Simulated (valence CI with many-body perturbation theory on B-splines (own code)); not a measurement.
Forbidden lines of Rn²¹⁺

Level of theory: valence CI with perturbative core correlation (CI+MBPT): five valence electrons over a frozen Dirac-Fock core [Kr] 4d10 4f14, radial functions for each j: 9 s, 9 p, 8 d, 6 f, 3 g, 1 h, with the one-electron correlation potential Σ1 (screened to all orders), the two-electron term Σ2, the three-electron term Σ3, Breit, model QED; selected single and double excitations, second order for the rest (own B-spline code, finite nucleus).

No measured spectrum was set against this ion. As an estimate, levels hold to about 250 cm⁻¹ or 0.2 % of their energy and the worst to 1 %, as in measured heavy ions of charge 2 to 7; those with d or f electrons hold less well. The list stops below the first excitations out of the core.

Lines 1 to 12 of 12 in falling wavelength, among levels below 723570 cm⁻¹, chosen from the decays that carry over 1 % of a level's rate. Wavelengths and rates use the calculated energies, so an error of 1000 cm⁻¹ moves a line at 322.6 Å by 0.32 % and its rate by three times that or more. Electric multipoles are in the length gauge, E1 and E2 with the static RPA response of the core. S is in atomic units (e²a₀⁴ for E2 and M2, e²a₀⁶ for E3), for M1 in squared Bohr magnetons. Weak lines are less certain than strong ones. Lines between different terms over intervals too small for the method are left out, as are lines whose strength nearly cancels.

Levels are named by their leading jj configuration (3d3/2^4 stands for four electrons in 3d with j = 3/2), which in mixed levels can hold well under half, so a name can repeat and another be missing.

```tsv
λ vac (Å)	Upper	Lower	Type	A (s⁻¹)	S (a.u.)
322.6	(5s^2 5p1/2 5p3/2^2) J=3/2	(5s^2 5p1/2^2 5p3/2) J=3/2	M1	5.68e+05	2.83e+00
322.6	(5s^2 5p1/2 5p3/2^2) J=3/2	(5s^2 5p1/2^2 5p3/2) J=3/2	E2	1.07e+04	1.34e-01
317.9	(5s^2 5p3/2^3) J=3/2	(5s^2 5p1/2 5p3/2^2) J=1/2	M1	1.44e+05	6.86e-01
317.9	(5s^2 5p3/2^3) J=3/2	(5s^2 5p1/2 5p3/2^2) J=1/2	E2	1.40e+04	1.62e-01
300.3	(5s^2 5p1/2 5p3/2^2) J=5/2	(5s^2 5p1/2^2 5p3/2) J=3/2	M1	1.01e+05	6.07e-01
300.3	(5s^2 5p1/2 5p3/2^2) J=5/2	(5s^2 5p1/2^2 5p3/2) J=3/2	E2	4.58e+04	5.99e-01
290.9	(5s^2 5p3/2^3) J=3/2	(5s^2 5p1/2 5p3/2^2) J=5/2	M1	1.81e+05	6.61e-01
290.9	(5s^2 5p3/2^3) J=3/2	(5s^2 5p1/2 5p3/2^2) J=5/2	E2	9.10e+04	6.77e-01
276.0	(5s^2 5p1/2 5p3/2^2) J=1/2	(5s^2 5p1/2^2 5p3/2) J=3/2	M1	3.82e+05	5.95e-01
276.0	(5s^2 5p1/2 5p3/2^2) J=1/2	(5s^2 5p1/2^2 5p3/2) J=3/2	E2	4.84e+04	1.38e-01
272.6	(5s^2 5p3/2^3) J=3/2	(5s^2 5p1/2 5p3/2^2) J=3/2	M1	7.73e+05	2.32e+00
272.6	(5s^2 5p3/2^3) J=3/2	(5s^2 5p1/2 5p3/2^2) J=3/2	E2	2.13e+04	1.15e-01
```

The run behind this took 2.1 min on one thread of Arm Neoverse V1. The host was shared, so the time is rough.
